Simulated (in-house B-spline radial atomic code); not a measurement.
# Binding energies in Sr+

NIST's tabulated ground configuration is [Kr] 5s1; each binding energy is the energy of the ion with one electron taken from that subshell, relaxed, less that of the parent. Level of theory: Dirac-Hartree-Fock, average of configuration, Fermi nucleus of rms radius 4.224 fm; calculated with a radial B-spline atomic code at the basis-set limit. Energies include first-order Breit, QED and recoil terms.

```tsv
subshell	X-ray name	binding energy (eV)	-ε (eV)	relaxation (eV)
2p1/2	L2	2023.8	2057.2	29.9
2p3/2	L3	1956.5	1988.2	29.3
3p1/2	M2	298.3	307.5	8.8
3p3/2	M3	287.7	296.5	8.6
3d3/2	M4	150	159.2	9.2
3d5/2	M5	148.3	157.3	9.1
4p1/2	N2	35.24	36.65	1.38
4p3/2	N3	34.05	35.38	1.33
5s	O1	10.44	10.47	0.02
```

Relaxation = -ε minus the binding energy without Breit, QED and recoil terms.

Emission lines follow as differences of binding energies, with λ = 12398.42 eV·Å / E:

| line | holes | energy (eV) | wavelength (Å) |
| --- | --- | --- | --- |
| L3-M5 | 2p3/2 → 3d5/2 | 1808.2 | 6.8568 |
| L2-M4 | 2p1/2 → 3d3/2 | 1873.8 | 6.6167 |

(1) What does it cost to remove both a 3d3/2 and a 5s electron?

(2) What does it cost to remove both a 3p1/2 and a 3d5/2 electron?

## Answers

(1) 168.62 eV, which is 8.177 eV more than the two single binding energies together.

(2) 478.48 eV, which is 31.93 eV more than the two single binding energies together.

Run times: 26 timed runs behind this needed 1 to 2 s of wall time each (median 1.5 s), on one thread (processor not recorded).
